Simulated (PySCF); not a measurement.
Intended: H₂B, charge +1, singlet, at a GFN2-xTB geometry (a state made from the parent by changing its charge), PBE0/6-31+G*, IEF-PCM(water) in PySCF.

Input for PySCF:
```python
from pyscf import gto, scf, dft, solvent

mol = gto.M(
    atom='''
B     0.000000    0.000000    0.000000
H    -0.000000   -0.000000   -1.175394
H     0.000000    0.000000    1.175394
''',
    basis='6-31+g*',
    charge=1,
    spin=0,
    verbose=4,
)

mf = dft.RKS(mol)
mf.xc = 'pbe0'
mf.PCM()
mf.kernel()
```

It wrote (shortened):

```
PySCF version 2.14.0

[INPUT] verbose = 4
[INPUT] num. atoms = 3
[INPUT] num. electrons = 6
[INPUT] charge = 1
[INPUT] spin (= nelec alpha-beta = 2S) = 0
[INPUT] symmetry False subgroup None
[INPUT] Mole.unit = angstrom
[INPUT] Symbol           X                Y                Z      unit          X                Y                Z       unit  Magmom
[INPUT]  1 B      0.000000000000   0.000000000000   0.000000000000 AA    0.000000000000   0.000000000000   0.000000000000 Bohr   0.0
[INPUT]  2 H      0.000000000000   0.000000000000  -1.175394000000 AA    0.000000000000   0.000000000000  -2.221172748457 Bohr   0.0
[INPUT]  3 H      0.000000000000   0.000000000000   1.175394000000 AA    0.000000000000   0.000000000000   2.221172748457 Bohr   0.0

nuclear repulsion = 4.72723249791985
number of shells = 12
number of NR pGTOs = 39
number of NR cGTOs = 22
basis = 6-31+g*
ecp = {}

******** <class 'pyscf.dft.rks.RKS'> ********
method = RKS
initial guess = minao
damping factor = 0
level_shift factor = 0
DIIS = <class 'pyscf.scf.diis.CDIIS'>
diis_start_cycle = 1
diis_space = 8
diis_damp = 0
SCF conv_tol = 1e-09
SCF conv_tol_grad = None
SCF max_cycles = 50
direct_scf = True
direct_scf_tol = 1e-13
XC library pyscf.dft.libxc version 7.1.2
    S. Lehtola, C. Steigemann, M. J. T. Oliveira, and M. A. L. Marques,  SoftwareX 7, 1–5 (2018)
XC functionals = pbe0
    C. Adamo and V. Barone,  J. Chem. Phys. 110, 6158 (1999)
    M. Ernzerhof and G. E. Scuseria,  J. Chem. Phys. 110, 5029 (1999)
radial grids:
    Treutler-Ahlrichs [JCP 102, 346 (1995); DOI:10.1063/1.469408] (M4) radial grids

becke partition: Becke, JCP 88, 2547 (1988); DOI:10.1063/1.454033
pruning grids: <function nwchem_prune>
grids dens level: 3
symmetrized grids: False
atomic radii adjust function: <function treutler_atomic_radii_adjust>
small_rho_cutoff = 0
Set gradient conv threshold to 3.16228e-05
Initial guess from minao.
tot grids = 33664
init E= -25.7322707942
  HOMO = -0.41523416874825  LUMO = -0.109896750121616  gap/eV = 8.30865
cycle= 1 E= -25.5583081990224  delta_E= 0.174  |g|= 0.218  |ddm|= 1.16
  HOMO = -0.794031666542435  LUMO = -0.445647227014506  gap/eV = 9.48002
cycle= 2 E= -25.5780772842149  delta_E= -0.0198  |g|= 0.0798  |ddm|= 0.403
  HOMO = -0.759003641104607  LUMO = -0.397523203218456  gap/eV = 9.83638
cycle= 3 E= -25.5804169288735  delta_E= -0.00234  |g|= 0.00305  |ddm|= 0.0984
  HOMO = -0.75589921024037  LUMO = -0.395580212965135  gap/eV = 9.80478
cycle= 4 E= -25.580420401453  delta_E= -3.47e-06  |g|= 0.000227  |ddm|= 0.00539
  HOMO = -0.756053914036782  LUMO = -0.395598967647012  gap/eV = 9.80848
cycle= 5 E= -25.5804204324459  delta_E= -3.1e-08  |g|= 1.76e-05  |ddm|= 0.000578
  HOMO = -0.756056207941997  LUMO = -0.395604218581922  gap/eV = 9.80840
cycle= 6 E= -25.5804204325694  delta_E= -1.23e-10  |g|= 3.62e-07  |ddm|= 2.97e-05
  HOMO = -0.756056325296438  LUMO = -0.39560417463364  gap/eV = 9.80840
Extra cycle  E= -25.5804204325695  delta_E= -1.14e-13  |g|= 6.74e-08  |ddm|= 6.1e-07
converged SCF energy = -25.5804204325695
```

Find the mistake and give the fix.

mf.PCM() returns a new object, which wasn't kept. The run ends without an error, but with the wrong result: -25.58042 Eh against -25.69414 Eh for the correct input (71.4 kcal/mol). Mend: mf = mf.PCM().
```diff
 mf.xc = 'pbe0'
-mf.PCM()
+mf = mf.PCM()
+mf.with_solvent.method = 'IEF-PCM'
+mf.with_solvent.eps = 78.3553
 mf.kernel()
```
